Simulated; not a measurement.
All-electron atom: Yb in [Kr] 4d10 4f14 5s2 5p5.5 6s2 6p0.5 (fractional occupations, a model configuration). All-electron calculation, scalar-relativistic Kohn-Sham, PBE, spin-polarised, spherical densities, finite nucleus; open shells are filled with parallel spins first (spin-orbit coupling, left out, can overturn this in heavy ions); Fermi nuclear charge, rms radius 5.3108 fm. Program: a radial shooting solver on a logarithmic mesh with Libxc functionals.

Local quantities along the radius. ELF = 1/(1 + alpha^2) is the electron localisation function; alpha = (tau - tau_W)/tau_unif compares the Pauli kinetic energy density with that of the uniform gas (summed over spins). tau is taken from the large components.

```
   r/bohr * ELF (the largest magnitude, 0.999, reaches the edge; | marks zero)
0.0008416 |                                                      *
 0.001159 |                                                      *
 0.001596 |                                                      *
 0.002198 |                                                      *
 0.003051 |                                                      *
 0.004202 |                                                      *
 0.005787 |                                                      *
 0.007969 |                                                     *
  0.01097 |                                                    *
  0.01511 |                                              *
  0.02081 |                            *
  0.02866 |                 *
  0.03979 |                           *
  0.05479 |                                       *
  0.07546 |                                  *
   0.1039 |                  *
   0.1431 |                             *
   0.1971 |                                       *
   0.2714 |                 *
   0.3737 |                        *
   0.5188 |                                      *
   0.7145 |                         *
   0.9839 |                   *
    1.355 |                            *
    1.866 |                 *
     2.57 |     *
    3.539 |                          *
    4.873 |                                        *
    6.765 |               *
    9.316 | *
    12.83 *
```

On this mesh the ELF has minima near r = 0.029, 0.10, 0.32, 0.84, 2.6 bohr, which separate the shells, and maxima near 0.064 (0.73), 0.20 (0.73), 0.52 (0.71), 1.4 (0.53), 4.9 (0.74).

Self-consistent cycle (total energy in hartree, residual of the potential): 1: -14051.55985, 7e+00; 2: -14056.90034, 3e+00; 3: -14057.59144, 1e+00; 4: -14057.43955, 1e+00; 5: -14057.51781, 7e-01; 6: -14057.59382, 5e-01; 7: -14057.63356, 2e-01; 8: -14057.63961, 2e-02; 9: -14057.63970, 7e-04; 10: -14057.63970, 7e-04; 11: -14057.63970, 7e-06; 12: -14057.63970, 3e-06; 13: -14057.63970, 1e-06; 14: -14057.63970, 1e-07; 15: -14057.63970, 5e-08; 16: -14057.63970, 2e-08; 17: -14057.63970, 4e-09.

The calculation behind this took 0.53 s (wall time) on one thread of Intel Xeon Platinum 8259CL. The host was shared, so the time is rough.
